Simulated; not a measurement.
Series: Si29H36 with surface Si-H replaced by Si-NH2. Isolated molecules, 0 K electronic values unless said otherwise. Each species was relaxed from one start; no search for lower structures was made at this level.

The numbers are results of PBE0-D3(BJ)/def2-SVP // PBE-D3(BJ)/def2-SVP run with an electronic-structure code, not measurements. All candidates: neutral, multiplicity 1.

```yaml
LUMO: -1.66 eV
HOMO–LUMO gap: 4.88 eV
HOMO: -6.54 eV
```

Task: Name which member has these values.
A. Si29H32(NH2)4 nanodot, groups spread as far apart as possible
B. Si29H30(NH2)6 nanodot, groups spread as far apart as possible
C. Si29H27(NH2)9 nanodot, groups spread as far apart as possible
D. Si29H36 nanodot

Result: A, Si29H32(NH2)4 nanodot, groups spread as far apart as possible. The others give Si29H30(NH2)6 nanodot, groups spread as far apart as possible: -1.62 eV, 4.62 eV, -6.24 eV; Si29H27(NH2)9 nanodot, groups spread as far apart as possible: -1.58 eV, 4.48 eV, -6.06 eV; Si29H36 nanodot: -1.82 eV, 5.35 eV, -7.17 eV
